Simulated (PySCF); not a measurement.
Compound: C6H9FO2.
Atom-mapped SMILES: `[CH3:1][O:2][C@@H:3]1[CH:4]=[CH:5][O:6][CH2:7][C@@H:8]1[F:9]`

Structure used (PBE0-D3(BJ)/def2-SVP), in Å, numbered top down from 1:
```
atom  x, y, z in Å
C1     2.333   -0.901   -0.689
O2     1.378   -0.059   -0.103
C3     0.281    0.268   -0.923
C4    -0.236    1.627   -0.557
C5    -1.336    1.786    0.193
O6    -2.080    0.792    0.710
C7    -1.493   -0.491    0.631
C8    -0.868   -0.719   -0.731
F9    -0.426   -2.020   -0.786
H10    3.137   -1.043    0.047
H11    2.772   -0.446   -1.598
H12    1.920   -1.888   -0.957
H13    0.595    0.261   -1.985
H14    0.305    2.511   -0.895
H15   -1.745    2.766    0.448
H16   -0.696   -0.590    1.390
H17   -2.284   -1.225    0.832
H18   -1.621   -0.570   -1.525
```

NICS is the negative of the GIAO shielding at a point without a nucleus: at the ring centre (0) and 1 Å above and below it (1); zz is the component along the ring normal. Level: GIAO PBE0/pcSseg-1 (PySCF, non-relativistic, gas phase) on the PBE0-D3(BJ)/def2-SVP geometry, one conformer.

Ring bond lengths (Å), with Mayer bond orders in brackets: C3–C4 1.499 (1.02), C4–C5 1.341 (1.79), C5–O6 1.344 (1.06), O6–C7 1.413 (0.88), C7–C8 1.516 (1.00), C8–C3 1.527 (0.98).

**Question.** Give the NICS values of each ring in ppm.

**Answer.** 
| ring | type | NICS(0) | NICS(1), two faces | NICS(1)zz, two faces | rms pucker (Å) | centre to ring atoms, mean (Å) |
| --- | --- | --- | --- | --- | --- | --- |
| C3–C4–C5–O6–C7–C8 | 6-membered ring with O; formal bonds 1 double, 5 single | -3.0 | -3.9 / -2.3 | -1.3 / 1.9 | 0.21 | 1.40 |

**Question.** What do they say, and how far can they be read as aromaticity?

**Answer.** 
- C3–C4–C5–O6–C7–C8: mean NICS(1)zz 0.3 ppm, near zero. C3, C7, C8 have four or more neighbours, so the value isn't read as a sign of a π ring current. The two faces differ by 3.2 ppm, so no symmetry operation interchanges them.

**Question.** At the second NICS(1) probe listed for ring C3–C4–C5–O6–C7–C8, 1 Å off the ring, what do the in-plane components average?

**Answer.** The isotropic value is a third of the trace: (3 × -2.3 − (1.9))/2 = -4.4 ppm.

**Question.** How shielded are the nuclei of the rings and their hydrogens (means over atoms taken as equivalent)?

**Answer.** 
| atoms | environment | σ isotropic (ppm) |
| --- | --- | --- |
| C3 | sp3 carbon bound to oxygen | 113.4 |
| C4 | alkene CH carbon | 82.1 |
| C5 | vinylic carbon bearing oxygen | 30.0 |
| O6 | cyclic ether oxygen | 206.5 |
| C7 | sp3 carbon bound to oxygen | 121.5 |
| C8 | sp3 C–F carbon | 92.7 |
| H13 | methine hydrogen | 27.85 |
| H14 | vinylic hydrogen | 26.53 |
| H15 | vinylic hydrogen | 24.94 |
| H16 | methylene hydrogen | 27.33 |
| H17 | methylene hydrogen | 27.43 |
| H18 | methine hydrogen | 26.73 |

**Question.** How do the values depend on the level or the medium?

**Answer.** 
```json
{"level": "PBE0/pcSseg-1, gas", "NICS(0), C3–C4–C5–O6–C7–C8": "-3.0", "mean NICS(1)zz, C3–C4–C5–O6–C7–C8": "0.3"}
{"level": "wB97X-D/pcSseg-1, gas", "NICS(0), C3–C4–C5–O6–C7–C8": "-2.9", "mean NICS(1)zz, C3–C4–C5–O6–C7–C8": "0.4"}
{"level": "PBE0/pcSseg-1, IEF-PCM chloroform", "NICS(0), C3–C4–C5–O6–C7–C8": "-3.0", "mean NICS(1)zz, C3–C4–C5–O6–C7–C8": "0.2"}
{"level": "PBE0/pcSseg-1, IEF-PCM dichloromethane", "NICS(0), C3–C4–C5–O6–C7–C8": "-3.0", "mean NICS(1)zz, C3–C4–C5–O6–C7–C8": "0.2"}
```

The geometry is the same throughout; the continuum's cavity takes Bondi-type radii × 1.2.

The run took 1.7 min wall, 81 s CPU on one thread of an Intel Xeon at 2.50 GHz, shared host with 64 logical CPUs at a one-minute load of 50, and the process peaked at 1.0 GiB of memory. This is the whole shielding run at PBE0/pcSseg-1, SCF included.
